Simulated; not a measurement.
Program: an electronic-structure code. Geometries: PBE0-D4/def2-TZVP. ΔE: electronic, gas phase. CCSD(T)/CBS is the MP2 limit (def2-TZVPP, def2-QZVPP) plus CCSD(T) − MP2 in def2-TZVPP, frozen cores. For Se outer-core shells are correlated without core-valence functions, which leaves a few kJ/mol of doubt a bond. Scalar relativity is left out up to krypton. One conformer a species, not always the lowest.

`O=CC([SiH3])[SeH]` + `BC[SiH2]Cl` → `BC(C=O)[SiH2]Cl` + `[SiH3]C[SeH]`  (formal exchange of groups at a C–C bond)

`O=CC([SiH3])[SeH]`:

Cartesian coordinates in Å:
```
O 2.019 -0.727 0.781
C 1.004 -0.143 1.048
C -0.328 -0.369 0.425
Si -0.706 1.030 -0.807
Se -0.469 -2.053 -0.561
H 1.005 0.677 1.796
H -1.090 -0.340 1.209
H -2.059 0.791 -1.361
H 0.323 1.012 -1.870
H -0.691 2.346 -0.107
H 0.992 -2.224 -0.554
```

`BC[SiH2]Cl`:

```xyz
10

B    -0.655    1.392   -0.482
C     0.189    0.562    0.501
Si    0.254   -1.224   -0.070
Cl    1.387   -2.303    1.267
H    -1.839    1.489   -0.338
H    -0.149    1.904   -1.438
H    -0.234    0.501    1.509
H     1.241    0.861    0.548
H     0.901   -1.348   -1.397
H    -1.095   -1.835   -0.100
```

`BC(C=O)[SiH2]Cl`:

Z-matrix (Å, degrees):
```
C
C 1 1.500
B 1 1.547 2 116.1
Si 1 1.898 2 107.9 3 -117.8
H 1 1.098 2 112.2 3 131.0
O 2 1.200 1 124.2 3 49.8
H 2 1.110 1 115.0 3 -130.3
H 3 1.196 1 119.1 2 163.4
H 3 1.192 1 120.4 2 -18.5
Cl 4 2.053 1 107.9 2 -54.8
H 4 1.479 1 109.1 2 -171.8
H 4 1.476 1 111.5 2 64.0
```

`[SiH3]C[SeH]`:

```xyz
9

Si   -0.038   -0.257   -1.057
C    -0.037   -0.450    0.807
Se   -0.426    1.248    1.697
H    -1.381    0.178   -1.516
H     0.314   -1.546   -1.715
H     0.970    0.765   -1.443
H    -0.844   -1.118    1.115
H     0.899   -0.858    1.189
H     0.543    2.038    0.923
```

```
         level  ΔE (kJ/mol)
 HF/def2-TZVPP         -3.7
CCSD/CBS(def2)          3.8
```

(1) What does CCSD(T)/CBS give? (Estimate.)

Largest T1 diagnostic among the species: 0.014.

Results:

(1) Computed: +5.2 kJ/mol. The listed levels differ from it by -8.9, -1.4 kJ/mol.

In def2-TZVPP, CCSD(T) changes the Hartree–Fock value by +7.3 kJ/mol (the triples alone add +1.4 kJ/mol) and MP2 changes it by +9.9 kJ/mol.

CCSD(T)/CBS has its own doubt, a few kJ/mol and more with outer-core shells, so smaller differences from it don't rank the levels.

Wall-clock times of runs on species here (9 to 12 atoms): PBE0-D4/def2-TZVPP single point (4 runs), 3.9 to 5 s each on 2 to 4 threads; MP2/def2-QZVPP single point (4 runs), 27 to 48 s each on 2 to 4 threads; PBE0-D4/def2-TZVP relaxation (4 runs), 37 to 72 s each on 2 to 4 threads; PBE0-D4/def2-TZVP vibrational analysis (2 runs), 2.4 to 2.9 min each on 2 threads; CCSD(T)/def2-TZVPP single point (4 runs), 1.7 to 6.5 min each on 2 to 4 threads. The processor was Arm Neoverse V1. The hosts were shared, and the program was a development build.
